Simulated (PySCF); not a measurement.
`F[C@H]([SiH3])[C@@H]1CC[SiH2]1`, C₄H₁₁FSi₂

Molfile (atoms numbered from 1):
```
C4H11FSi2
     RDKit          3D

 18 18  0  0  0  0  0  0  0  0999 V2000
    1.4854   -1.0819   -1.6685 F   0  0  0  0  0  0  0  0  0  0  0  0
    1.1181   -0.0459   -0.7948 C   0  0  2  0  0  0  0  0  0  0  0  0
    2.6838    0.3971    0.2207 Si  0  0  0  0  0  4  0  0  0  0  0  0
   -0.0686   -0.4906    0.0307 C   0  0  2  0  0  0  0  0  0  0  0  0
   -1.3493   -0.8160   -0.7748 C   0  0  0  0  0  0  0  0  0  0  0  0
   -2.3973   -0.0728    0.0784 C   0  0  0  0  0  0  0  0  0  0  0  0
   -1.0199    0.8195    1.0559 Si  0  0  0  0  0  4  0  0  0  0  0  0
    0.8235    0.7764   -1.4597 H   0  0  0  0  0  0  0  0  0  0  0  0
    3.0459   -0.7640    1.0311 H   0  0  0  0  0  0  0  0  0  0  0  0
    2.3469    1.5440    1.0664 H   0  0  0  0  0  0  0  0  0  0  0  0
    3.7542    0.7203   -0.7200 H   0  0  0  0  0  0  0  0  0  0  0  0
    0.2344   -1.3567    0.6241 H   0  0  0  0  0  0  0  0  0  0  0  0
   -1.2887   -0.3933   -1.7775 H   0  0  0  0  0  0  0  0  0  0  0  0
   -1.5396   -1.8838   -0.8749 H   0  0  0  0  0  0  0  0  0  0  0  0
   -2.9932   -0.7593    0.6771 H   0  0  0  0  0  0  0  0  0  0  0  0
   -3.0903    0.5293   -0.5050 H   0  0  0  0  0  0  0  0  0  0  0  0
   -0.9848    0.6770    2.5107 H   0  0  0  0  0  0  0  0  0  0  0  0
   -0.7694    2.2071    0.6616 H   0  0  0  0  0  0  0  0  0  0  0  0
  1  2  1  0
  2  3  1  0
  2  4  1  0
  4  5  1  0
  5  6  1  0
  6  7  1  0
  7  4  1  0
  2  8  1  6
  3  9  1  0
  3 10  1  0
  3 11  1  0
  4 12  1  1
  5 13  1  0
  5 14  1  0
  6 15  1  0
  6 16  1  0
  7 17  1  0
  7 18  1  0
M  END
```

Computed with TDDFT CAM-B3LYP/def2-SVPD circular dichroism and optical rotation, one conformer, gas phase in PySCF 2.14.0. Geometry: GFN2-xTB.

The molecule is flexible and this is one conformer; a measurement averages over conformers.

Problem. Draw the ECD and absorption spectra from the lowest 12 states, each a Gaussian of half-width 0.3 eV at 1/e height.

Solution. 
```tsv
E (eV)	λ (nm)	Δε (L mol⁻¹ cm⁻¹)	ε (L mol⁻¹ cm⁻¹)
6.47	192	-0.35	125
6.62	187	-1.51	534
6.77	183	-4.21	1450
6.92	179	-7.94	2640
7.07	175	-10.71	3390
7.22	172	-9.69	3280
7.37	168	-1.59	2560
7.52	165	+14.46	2120
7.67	162	+31.75	2410
7.82	159	+40.66	3250
7.97	156	+42.69	5130
8.12	153	+44.68	8470
8.27	150	+43.41	11000
```
Δε uses R in velocity form, ε uses f in length form. Only the states computed contribute, so the short-wavelength end is incomplete.

The PySCF run behind this (18 atoms in its input) took 2.1 min (wall time) on one thread of Arm Neoverse V2, with a peak memory of 1.2 GiB. The host was shared, so the time is rough.
